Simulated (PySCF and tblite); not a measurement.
Computed ¹H and ¹³C shifts (ppm) of 4 molecules with 13 carbons each, averaged over conformers at 298.15 K: GIAO PBE0/6-31G* on GFN2-xTB geometries, unscaled, against TMS (¹H), TMS (¹³C) at the same level; H on other atoms than carbon is left out (PySCF, tblite).

P. ¹H: 7.97 (1H), 7.90 (2H), 7.68 (1H), 7.65 (1H), 7.56 (2H), 7.39 (1H), 7.00 (1H) ¹³C: 187.3 (1C), 157.0 (1C), 133.9 (1C), 127.2 (1C), 127.0 (1C), 126.3 (1C), 125.0 (2C), 124.5 (1C), 122.1 (2C), 117.9 (1C), 111.5 (1C)
Q. ¹H: 7.67 (4H), 7.53 (2H), 7.47 (4H), 0.62 (3H) ¹³C: 130.0 (2C), 128.7 (4C), 124.5 (2C), 121.2 (4C), 3.3 (1C)
R. ¹H: 7.98 (2H), 7.92 (2H), 7.69 (1H), 7.60 (2H), 7.09 (2H) ¹³C: 188.2 (1C), 160.4 (1C), 132.2 (1C), 128.9 (1C), 128.5 (2C), 126.1 (1C), 126.0 (2C), 122.0 (2C), 110.6 (2C)
S. ¹H: 7.08 (1H), 7.00 (1H), 6.95 (1H), 6.81 (1H), 6.67 (1H), 6.57 (1H), 2.38 (3H) ¹³C: 148.2 (1C), 137.4 (1C), 132.0 (1C), 130.0 (1C), 127.1 (1C), 121.4 (1C), 121.4 (1C), 120.7 (1C), 120.2 (1C), 117.1 (1C), 116.3 (1C), 112.6 (1C), 18.6 (1C)

The molecules:
1. C13H9FO, SMILES O=C(c1ccccc1)c1ccc(F)cc1
2. C13H9FO, SMILES O=C(c1ccccc1)c1ccccc1F
3. C13H9FS3, SMILES Cc1cc(-c2sccc2F)sc1-c1cccs1
4. MePh2SiCl, C13H13ClSi, SMILES C[Si](Cl)(c1ccccc1)c1ccccc1

Q: Which spectrum belongs to which molecule?

A: P is 2; Q is 4; R is 1; S is 3.

Assigned:
1. [O:1]=[C:2]([c:3]1[cH:4][cH:5][cH:6][cH:7][cH:8]1)[c:9]1[cH:10][cH:11][c:12]([F:13])[cH:14][cH:15]1: ¹³C: 188.2 (C2), 160.4 (C12), 132.2 (C3), 128.9 (C9), 128.5 (C10/C15), 126.1 (C6), 126.0 (C4/C8), 122.0 (C5/C7), 110.6 (C11/C14) ppm.
2. [O:1]=[C:2]([c:3]1[cH:4][cH:5][cH:6][cH:7][cH:8]1)[c:9]1[cH:10][cH:11][cH:12][cH:13][c:14]1[F:15]: ¹³C: 187.3 (C2), 157.0 (C14), 133.9 (C3), 127.2 (C10), 127.0 (C12), 126.3 (C6), 125.0 (C4/C8), 124.5 (C9), 122.1 (C5/C7), 117.9 (C11), 111.5 (C13) ppm.
3. [CH3:1][c:2]1[cH:3][c:4](-[c:5]2[s:6][cH:7][cH:8][c:9]2[F:10])[s:11][c:12]1-[c:13]1[cH:14][cH:15][cH:16][s:17]1: ¹³C: 148.2 (C9), 137.4 (C13), 132.0 (C12), 130.0 (C4), 127.1 (C2), 121.4 (C3), 121.4 (C16), 120.7 (C5), 120.2 (C15), 117.1 (C7), 116.3 (C14), 112.6 (C8), 18.6 (C1) ppm.
4. [CH3:1][Si:2]([Cl:3])([c:4]1[cH:5][cH:6][cH:7][cH:8][cH:9]1)[c:10]1[cH:11][cH:12][cH:13][cH:14][cH:15]1: ¹³C: 130.0 (C4/C10), 128.7 (C5/C9/C11/C15), 124.5 (C7/C13), 121.2 (C6/C8/C12/C14), 3.3 (C1) ppm.

Unscaled shifts at such levels can be off by 15 ppm or more for ¹³C and 0.8 ppm for ¹H.

For scale, the study of O=C(c1ccccc1)c1ccc(F)cc1 took 52 s on 1 thread of Intel Xeon 6975P-C, on a host shared with other jobs (rough), launched as `OMP_NUM_THREADS=1 python ens_run.py task.json out`.
